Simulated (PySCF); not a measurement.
Family: strange bonding at carbon and silicon. Gas-phase values, no solvent. Each species was relaxed from one start; no search for lower structures was made at this level. The disilyne relaxed to a folded structure, with both silyl groups leaning over the central Si–Si bond at acute Si–Si–Si angles, and not to the open trans-bent chain; its values belong to that structure. Strings in code marks are SMILES.

Level of theory: PBE-D3(BJ)/def2-SVP // B3LYP-D3(BJ)/def2-SVP in PySCF. Delta-SCF ions had no search for a lower state. Excitations are Tamm–Dancoff values on a coarser integration grid. The basis has no diffuse functions, so Rydberg states are missing or too high.

```
species                                                                       S1–T1 gap (TDA) (eV)  vertical ionisation energy (Delta-SCF) (eV)  HOMO (eV)  S1 oscillator strength
----------------------------------------------------------------------------  --------------------  -------------------------------------------  ---------  ----------------------
[1.1.1]propellane `C1C23CC12C3`                                                                  …                                         9.64          …                   0.000
pentasila[1.1.1]propellane `[SiH2]1[Si]23[SiH2][Si]12[SiH2]3`                                 0.89                                            –      -6.19                   0.013
diboryne with two imidazolylidenes `[B-](#[B-]c1[nH]cc[nH+]1)c1[nH]cc[nH+]1`                     –                                         4.82      -2.55                   0.000
disilyne with silyl groups `[SiH3][Si]#[Si][SiH3]`                                            0.69                                            –          …                   0.002
twistane `C1CC2CC3CCC2CC13`                                                                   0.13                                         8.78      -6.26                       …
```

Question: Fill in the missing entries.

Answer: 
- [1.1.1]propellane `C1C23CC12C3`, S1–T1 gap (TDA) (eV): 2.72
- [1.1.1]propellane `C1C23CC12C3`, HOMO (eV): -6.27
- disilyne with silyl groups `[SiH3][Si]#[Si][SiH3]`, HOMO (eV): -5.27
- twistane `C1CC2CC3CCC2CC13`, S1 oscillator strength: 0.001
